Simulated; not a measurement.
Reactions of `F[SiH](F)S[SiH2]Cl`.

Calculated with an electronic-structure code (gas phase, PBE0-D4/def2-TZVP geometries, no zero-point term in ΔE). CCSD(T)/CBS adds triple-zeta CCSD(T) − MP2 to the extrapolated MP2 energy (def2 sets, frozen cores). This one scheme is used for every species. DFT in def2-TZVPP. For Br, Ge outer-core shells are correlated without core-valence functions, which leaves a few kJ/mol of doubt a bond. Scalar relativity is left out up to krypton. Each species was taken in one conformer, which may not be the lowest.

```tsv
reaction	CCSD(T)/CBS(def2) (kJ/mol)
`F[SiH](F)S[SiH2]Cl` + `CN[SiH2]O` → `CN([SiH2]O)[SiH](F)F` + `S[SiH2]Cl`	-21
`F[SiH](F)S[SiH2]Cl` + `C[NH][Al]([F])[Cl]` → `F[Si](F)(Cl)S[SiH2]Cl` + `C[NH][AlH][F]`	?
`F[SiH](F)S[SiH2]Cl` + `C=C=N` → `C=C=N[SiH](F)F` + `S[SiH2]Cl`	?
`F[SiH](F)S[SiH2]Cl` + HBr → `F[SiH](F)Br` + `S[SiH2]Cl`	?
`F[SiH](F)S[SiH2]Cl` + `F[Si](F)([SiH3])Cl` → `F[SiH](F)[SiH3]` + `F[Si](F)(Cl)S[SiH2]Cl`	15
`F[SiH](F)S[SiH2]Cl` + `[OH][GeH3]` → `F[SiH](F)[O][GeH3]` + `S[SiH2]Cl`	-79
`F[SiH](F)S[SiH2]Cl` + HCl → `F[SiH](Cl)S[SiH2]Cl` + H–F	47
`F[SiH](F)S[SiH2]Cl` + `FCS` → `FCS[SiH2]Cl` + `F[SiH](F)S`	6
`F[SiH](F)S[SiH2]Cl` + `C[SiH2]N[SiH2]F` → `F[SiH2]N[SiH](F)F` + `C[SiH2]S[SiH2]Cl`	-23
```

Task: Fill in the missing values. (Best estimate.)

Result: Computed: `F[SiH](F)S[SiH2]Cl` + `C[NH][Al]([F])[Cl]` → `F[Si](F)(Cl)S[SiH2]Cl` + `C[NH][AlH][F]`: +64.4 kJ/mol; `F[SiH](F)S[SiH2]Cl` + `C=C=N` → `C=C=N[SiH](F)F` + `S[SiH2]Cl`: -10.7 kJ/mol; `F[SiH](F)S[SiH2]Cl` + HBr → `F[SiH](F)Br` + `S[SiH2]Cl`: -30.7 kJ/mol.

Largest T1 diagnostic: 0.015, for `C=C=N`.

Wall-clock times of runs on species here (2 to 14 atoms): PBE0-D4/def2-TZVPP single point (24 runs), 0.15 to 8 s each on 2 to 4 threads, plus one NVIDIA H100 GPU for 3 of the runs; PBE0-D4/def2-TZVP vibrational analysis (18 runs), 1.2 s to 3.6 min each on 2 to 4 threads. They ran on various AMD EPYC, Arm Neoverse and Intel Xeon processors (where recorded). Some hosts and some GPUs were shared with other jobs. The program was a development build.
